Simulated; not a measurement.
Harmonic frequencies (cm⁻¹) at PBE0-D4/def2-TZVP from the program: 166, 223, 335, 421, 468, 595, 691, 712, 715, 952, 1137, 1241, 1293, 1430, 2246, 3137, 3480, 3828.

Each molecule was computed in one conformer, which needn't be the lowest.

(1) Which molecule is it?
A. `ClC1=CCO1`
B. `N=[C](O)[GaH2]`
C. `C#CC(O)Cl`
D. `CC(Cl)=C=O`

## Answers

(1) C.

Wall-clock times of runs on species here: PBE0-D4/def2-TZVP vibrational analysis (4 runs), 1.9 to 7.9 min each. They ran on 2 threads of various Arm Neoverse and Intel Xeon processors. Shared hosts; development build.
